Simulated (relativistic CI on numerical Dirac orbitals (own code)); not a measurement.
**N to Mc: a trend down a group**

These numbers are calculated, not measured: Dirac-Coulomb-Breit CI, KLI orbitals optimised for each configuration, a model potential for QED, valence Slater integrals scaled by 0.85 (own radial code, finite nucleus).

Each species is treated in one configuration, given outside its closed core. Radial values are for the open shell of highest l, unscaled and averaged over j; ζ includes the Breit term. Labels give the leading LS character, summed over repeated terms.

```
Ion  Configuration  Its lowest level  LS weight (%)  ⟨r⟩ (bohr)  ⟨r²⟩ (bohr²)  ζ (cm⁻¹)    g_J  g√(J(J+1))
  N            2p3           4S°_3/2            100       1.456         2.751     71.81  2.002        3.88
  P            3p3           4S°_3/2            100       2.385         6.807     253.6  2.002        3.88
 As            4p3           4S°_3/2            100       2.576         7.841      1336  1.999        3.87
 Sb            5p3                 ?              ?           ?             ?         ?      ?           ?
 Bi            6p3           4S°_3/2             63       3.074         10.98     10360  1.684        3.26
 Mc            7p3   J = 3/2 (mixed)             45       3.253         12.52     31270  1.395        2.70
```

Q: Fill in the row of Sb.

A: Its lowest level 4S°_3/2; LS weight (%) 97; ⟨r⟩ (bohr) 2.953; ⟨r²⟩ (bohr²) 10.13; ζ (cm⁻¹) 3106; g_J 1.978; g√(J(J+1)) 3.83.

ζ grows 435-fold down the group, which carries the coupling from LS towards jj.

Time and hardware: 6 timed runs behind this took 0.06 to 0.23 s of wall time each (median 0.1 s), on one thread (processor not recorded).
